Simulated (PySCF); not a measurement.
Intended: acetonitrile (C₂H₃N), singlet, at a GFN2-xTB geometry, CASSCF(4,3)/STO-3G run with PySCF.

Here is a job for PySCF.
```python
from pyscf import gto, scf, mcscf
import numpy

mol = gto.M(
    atom='''
C    -0.01475717    0.01116275   -1.16276182
C     0.00347482   -0.00262846    0.27379184
N     0.01797420   -0.01359621    1.41624111
H    -0.00999740    1.04135020   -1.51688517
H     0.86504779   -0.50670455   -1.54285244
H    -0.91317570   -0.49067797   -1.52013028
''',
    basis='sto-3g',
    verbose=4,
)

mf = scf.RHF(mol)
mf.kernel()
mc = mcscf.CASSCF(mf, 3, 4)
mc.fix_spin_(ss=0.0)
mc.max_cycle_macro = 1
mc.kernel()
occ = numpy.linalg.eigvalsh(mc.fcisolver.make_rdm1(mc.ci, mc.ncas, mc.nelecas))[::-1]
ss = mc.fcisolver.spin_square(mc.ci, mc.ncas, mc.nelecas)[0]
print('natural occupations', occ.round(4), ' <S^2>', round(ss, 4))
```

What the program printed (banner, timings and long lists left out):

```
******** <class 'pyscf.mcscf.mc1step.CASSCF'> ********
CAS (2e+2e, 3o), ncore = 9, nvir = 6
max_cycle_macro = 1
max_cycle_micro = 4
conv_tol = 1e-07
conv_tol_grad = None
orbital rotation max_stepsize = 0.02
orbital rotation threshold for CI restart = 0.01
augmented hessian ah_max_cycle = 30
augmented hessian ah_conv_tol = 1e-12
augmented hessian ah_linear dependence = 1e-14
augmented hessian ah_level shift = 1e-08
augmented hessian ah_start_tol = 2.5
augmented hessian ah_start_cycle = 3
augmented hessian ah_grad_trust_region = 3
kf_trust_region = 3
kf_interval = 4
ci_response_space = 4
ci_grad_trust_region = 3
with_dep4 0
natorb = False
canonicalization = True
sorting_mo_energy = False
ao2mo_level = 2
internal_rotation = False
******** <class 'pyscf.fci.addons.SpinPenaltyFCISolver'> ********
max. cycles = 50
conv_tol = 1e-08
davidson only = True
linear dependence = 1e-12
level shift = 0.001
max iter space = 12
nroots = 1
pspace_size = 400
spin = None
CASCI E = -130.293075310325  S^2 = 0.0000000
Set conv_tol_grad to 0.000316228
macro iter   1 ( 21 JK    4 micro), CASSCF E = -130.300940319216  dE = -7.86500889e-03  S^2 = 0.0000000
               |grad[o]|=0.024  |grad[c]|=0.0381  |ddm|=0.0191  |maxRot[o]|=0.205
1-step CASSCF not converged,   1 macro ( 21 JK   4 micro) steps
CASSCF canonicalization
Density matrix diagonal elements [1.97605073 1.95462518 0.06932409]
CASSCF energy = -130.300940319216
CASCI E = -130.300940319216  E(CI) = -4.29697236622482  S^2 = 0.0000000
natural occupations [1.9998 1.9309 0.0693]  <S^2> 0.0
```

### Question
What went wrong, and how is it mended?

### Answer
max_cycle_macro is too small. The run doesn't converge: `1-step CASSCF not converged,   1 macro ( 21 JK   4 micro) steps`. Mend: leave the default.
```diff
 mc.fix_spin_(ss=0.0)
-mc.max_cycle_macro = 1
 mc.kernel()
```
The mended run converges to -130.30444 Eh.
